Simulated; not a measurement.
Results of a calculation; reference values are marked as such.
Species: the curium ion Cm55+. Configuration: [Kr] 4d5 (the NIST ground configuration). Level of theory: non-relativistic Kohn-Sham, TPSS, spin-polarised, spherical densities, point nucleus; open shells are filled with parallel spins first (spin-orbit coupling, left out, can overturn this in heavy ions); meta-GGA in the generalised Kohn-Sham scheme; relativity is left out, which matters for an element this heavy (a radial shooting solver on a logarithmic mesh with Libxc functionals).

Radial electron density D(r) = 4 pi r^2 rho(r):

| r (bohr) | D(r) (e/bohr) | spin D(r) |
|---|---|---|
| 0.0009887 | 6.504 | -0.0000964 |
| 0.001124 | 8.186 | -0.000121 |
| 0.001277 | 10.27 | -0.000152 |
| 0.00144 | 12.65 | -0.000187 |
| 0.001637 | 15.74 | -0.000233 |
| 0.00186 | 19.48 | -0.000287 |
| 0.002114 | 23.96 | -0.000353 |
| 0.002403 | 29.29 | -0.000430 |
| 0.002731 | 35.53 | -0.000519 |
| 0.003104 | 42.74 | -0.000621 |
| 0.003528 | 50.91 | -0.000732 |
| 0.004009 | 59.99 | -0.000849 |
| 0.004557 | 69.83 | -0.000964 |
| 0.005179 | 80.15 | -0.00106 |
| 0.005886 | 90.59 | -0.00110 |
| 0.00669 | 100.6 | -0.00105 |
| 0.007604 | 109.7 | -0.000783 |
| 0.008642 | 117.1 | -0.000123 |
| 0.009822 | 122.2 | 0.00129 |
| 0.01107 | 124.7 | 0.00390 |
| 0.01259 | 124.8 | 0.00920 |
| 0.01431 | 122.8 | 0.0193 |
| 0.01626 | 119.7 | 0.0383 |
| 0.01848 | 117.0 | 0.0732 |
| 0.021 | 116.8 | 0.136 |
| 0.02387 | 120.6 | 0.247 |
| 0.02713 | 129.3 | 0.435 |
| 0.03083 | 142.3 | 0.745 |
| 0.03505 | 157.2 | 1.23 |
| 0.03983 | 170.3 | 1.97 |
| 0.04527 | 177.8 | 3.01 |
| 0.05145 | 177.1 | 4.38 |
| 0.05848 | 169.0 | 5.99 |
| 0.06646 | 157.7 | 7.63 |
| 0.07554 | 149.4 | 8.92 |
| 0.08517 | 148.6 | 9.35 |
| 0.0968 | 155.3 | 8.53 |
| 0.11 | 163.2 | 6.27 |
| 0.125 | 162.6 | 3.14 |
| 0.1421 | 146.6 | 0.518 |
| 0.1615 | 117.8 | 0.184 |
| 0.1836 | 87.55 | 3.40 |
| 0.2086 | 68.18 | 9.84 |
| 0.2371 | 63.51 | 17.2 |
| 0.2695 | 65.98 | 22.0 |
| 0.3063 | 63.87 | 22.1 |
| 0.3482 | 51.69 | 17.7 |
| 0.3957 | 33.48 | 11.3 |
| 0.4497 | 16.90 | 5.67 |
| 0.5111 | 6.510 | 2.20 |
| 0.5809 | 1.871 | 0.647 |
| 0.655 | 0.4332 | 0.155 |
| 0.7444 | 0.06407 | 0.0241 |
| 0.8461 | 0.006331 | 0.00253 |
| 0.9616 | 0.0003983 | 0.000171 |

D(r) has 4 maxima, at r = 0.0119, 0.0479, 0.117, 0.281 bohr, and minima at 0.0200, 0.0812, 0.233 bohr, inside which lie 1.91, 11.49, 29.42 electrons.

Timing: the calculation behind this took 0.12 s of wall time on one thread (processor not recorded).
